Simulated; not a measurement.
H2BO, SMILES `[BH-]O` (charge -1, multiplicity 3).

Cartesian coordinates (Å):
SMILES: [BH-]O
```xyz
4

B      0.5760     0.4618     0.0823
O     -0.7419     0.4245     0.0817
H      1.3517    -0.4401    -0.0874
H     -1.1858    -0.4461    -0.0766
```
Charge -1, spin multiplicity 3.

Question: Give the CASSCF energy (for this triplet, with both active orbitals singly occupied, the same as the ROHF energy) and the Davidson-corrected energy for frozen-core fic-MRCISD+Q@CASSCF(2e,2o)/aug-cc-pVTZ // B3LYP-D3(BJ)/def2-TZVPD.

Answer: 
```json
{
 "CASSCF energy": "-100.7012 Ha",
 "corrected_energy": "-101.0524 Ha",
 "weight_of_the_reference": "0.919"
}
```
